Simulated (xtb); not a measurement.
xtb input (GFN1-xTB):

```bash
xtb mol.xyz --gfn 1 --sp --chrg 0 --uhf 0
```
mol.xyz:
```
1

Be     0.00000000     0.00000000     0.00000000
```

End of the output:

```
         :::::::::::::::::::::::::::::::::::::::::::::::::::::
         ::                     SUMMARY                     ::
         :::::::::::::::::::::::::::::::::::::::::::::::::::::
         :: total energy              -0.701286904909 Eh    ::
         :: gradient norm              0.000000000000 Eh/a0 ::
         :: HOMO-LUMO gap              3.728873000000 eV    ::
         ::.................................................::
         :: SCC energy                -0.701286904909 Eh    ::
         :: -> electrostatic           0.000000000000 Eh    ::
         :: repulsion energy           0.000000000000 Eh    ::
         :: dispersion energy          0.000000000000 Eh    ::
         :: halogen bond corr.         0.000000000000 Eh    ::
         :: add. restraining           0.000000000000 Eh    ::
         :: total charge               0.000000000000 e     ::
         :::::::::::::::::::::::::::::::::::::::::::::::::::::

           -------------------------------------------------
          |                Property Printout                |
           -------------------------------------------------

    * Orbital Energies and Occupations

         #    Occupation            Energy/Eh            Energy/eV
      -------------------------------------------------------------
         1        2.0000           -0.3506435              -9.5415 (HOMO)
         2                         -0.2136099              -5.8126 (LUMO)
         3                         -0.2136099              -5.8126
         4                         -0.2136099              -5.8126
      -------------------------------------------------------------
                  HL-Gap            0.1370336 Eh            3.7289 eV
             Fermi-level           -0.2821267 Eh           -7.6771 eV

  Mulliken/CM5 charges         n(s)   n(p)   n(d)
     1Be    0.00000  0.00000   2.000  0.000  0.000

Wiberg/Mayer (AO) data.
largest (>0.10) Wiberg bond orders for each atom

 ---------------------------------------------------------------------------
     #   Z sym  total        # sym  WBO       # sym  WBO       # sym  WBO
 ---------------------------------------------------------------------------
     1   4 Be   0.000
 ---------------------------------------------------------------------------

 dipole moment from electron density (au)
     X       Y       Z
   0.0000   0.0000   0.0000  total (Debye):    0.000

           -------------------------------------------------
          | TOTAL ENERGY               -0.701286904909 Eh   |
          | GRADIENT NORM               0.000000000000 Eh/α |
          | HOMO-LUMO GAP               3.728873000000 eV   |
           -------------------------------------------------

------------------------------------------------------------------------
------------------------------------------------------------------------
 total:
 SCF:
```
